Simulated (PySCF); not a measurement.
Bi(Me)2(NMe2), C₄H₁₂BiN, SMILES [CH3][Bi]([N](C)C)[CH3] (GFN2-xTB optimised geometry):

```
18

Bi    -0.934    -1.460     0.000
C     -1.023    -1.586    -2.260
H     -1.340    -2.575    -2.566
H     -0.050    -1.378    -2.683
H     -1.736    -0.856    -2.618
C      1.338    -1.460     0.000
H      1.708    -1.043     0.927
H      1.702    -0.872    -0.829
H      1.690    -2.478    -0.099
N     -1.183     0.697     0.000
C     -0.241     1.449    -0.783
C     -1.363     1.262     1.313
H     -0.597     2.478    -0.896
H      0.763     1.489    -0.329
H     -0.161     1.002    -1.770
H     -0.437     1.272     1.914
H     -1.708     2.296     1.220
H     -2.120     0.695     1.853
```

Computed with PBE0/def2-SVP, def2 effective core potentials past Kr (PySCF).

Question: What are the frontier orbital energies and the dipole moment?

Answer: HOMO-2 -7.88 eV, HOMO-1 -6.81 eV, HOMO -5.58 eV, LUMO 0.05 eV, LUMO+1 0.45 eV; dipole moment 1.00 D.
